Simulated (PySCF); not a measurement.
Members of one family of related compounds. Computed, not measured: TDDFT CAM-B3LYP/def2-SVPD, vertical, gas phase, core orbitals frozen in the response in PySCF. Geometries: GFN2-xTB; one conformer of each isolated species. Triplets are in the Tamm–Dancoff approximation. 'Strongest' means the level of largest summed f among the lowest 8 singlets; it needn't be the same kind of state in each.

**Question.** Rank by computed LUMO energy, highest first.
A. `CC1CC1`
B. `CS(=O)(=O)C(F)(F)F`
C. `Cc1ccncc1`
D. `C/C=N\C`
E. `CC(Cl)Cl`
F. `FC(F)(OC)F`

**Answer.** A (1.62 eV), D (1.34 eV), F (1.17 eV), E (0.90 eV), B (0.73 eV), C (0.44 eV).

| SMILES | LUMO (eV) | HOMO (eV) | gap (eV) | f (S1) | strongest (eV) | S1 (eV) | S1 mainly |
| --- | --- | --- | --- | --- | --- | --- | --- |
| CC1CC1 | 1.62 | -9.34 | 10.95 | 0.010 | 8.88 | 7.86 | H→L (88%) |
| C/C=N\C | 1.34 | -8.21 | 9.56 | 0.002 | 8.04 | 4.99 | H→L+1 (76%) |
| COC(F)(F)F | 1.17 | -11.28 | 12.45 | 0.006 | 10.77 | 9.23 | H→L (92%) |
| CC(Cl)Cl | 0.90 | -10.07 | 10.97 | 0.015 | 8.45 | 7.09 | H→L (84%) |
| CS(=O)(=O)C(F)(F)F | 0.73 | -10.76 | 11.48 | 0.014 | 8.80 | 7.99 | H→L+1 (54%) |
| Cc1ccncc1 | 0.44 | -8.72 | 9.16 | 0.005 | 7.29 | 5.17 | H→L (97%) |

H and L stand for HOMO and LUMO.

Time and hardware: 6 timed runs behind this (TDDFT CAM-B3LYP/def2-SVPD; inputs of 8 to 14 atoms) took 8.2 to 35 s of wall time each (median 13 s), on one thread (processor not recorded).
